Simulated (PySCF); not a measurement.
Al(Vi)(NH2)(NMe2), SMILES C=[CH][Al]([NH2])[N](C)C, GFN2-xTB optimised geometry.

```
18

Al     0.22     0.15     0.00
C     -0.82    -1.54     0.02
C     -0.21    -2.71    -0.11
H     -1.90    -1.56     0.15
H     -0.74    -3.66    -0.10
H      0.86    -2.78    -0.24
N      2.00     0.15     0.00
H      2.58    -0.67     0.12
H      2.61     0.94    -0.14
N     -0.69     1.71     0.00
C     -2.12     1.82    -0.20
C     -0.08     3.01     0.20
H     -2.61     2.28     0.66
H     -2.35     2.42    -1.09
H     -2.53     0.82    -0.35
H     -0.23     3.66    -0.67
H     -0.50     3.52     1.08
H      0.99     2.88     0.36
```

Density from PySCF with PBE0/def2-SVP at that geometry.

Minimum of the electron density along straight lines between bonded atoms, close to the bond critical point (lines longer than 1.1 times the sum of covalent radii, or with two minima, are not listed):

| bond | length / Å | ρ at the minimum / e bohr⁻³ | ∇²ρ there / e bohr⁻⁵ | position (fraction from the first atom) |
|---|---|---|---|---|
| Al1–C2 | 1.983 | … | 0.32 | 0.40 |
| C2–C3 | 1.330 | 0.339 | … | 0.49 |
| C2–H4 | 1.091 | 0.272 | -0.98 | 0.62 |
| C3–H5 | 1.084 | 0.280 | -1.06 | 0.63 |
| C3–H6 | 1.081 | 0.282 | -1.07 | 0.63 |
| Al1–N7 | 1.780 | 0.094 | 0.66 | 0.42 |
| N7–H8 | 1.011 | 0.327 | -1.49 | 0.76 |
| N7–H9 | 1.012 | 0.327 | -1.49 | 0.76 |
| Al1–N10 | 1.806 | 0.090 | 0.62 | 0.42 |
| N10–C11 | 1.449 | 0.270 | -0.75 | 0.60 |
| N10–C12 | 1.448 | 0.272 | -0.76 | 0.60 |
| C11–H14 | 1.098 | 0.274 | -0.99 | 0.62 |
| C11–H15 | 1.090 | 0.279 | -1.04 | 0.63 |
| C12–H17 | 1.098 | 0.274 | -0.99 | 0.62 |
| C12–H18 | 1.089 | 0.279 | -1.03 | 0.62 |

Q: Some entries are withheld; supply them.

A: 
- Al1–C2, ρ at the minimum / e bohr⁻³: 0.079
- C2–C3, ∇²ρ there / e bohr⁻⁵: -0.90
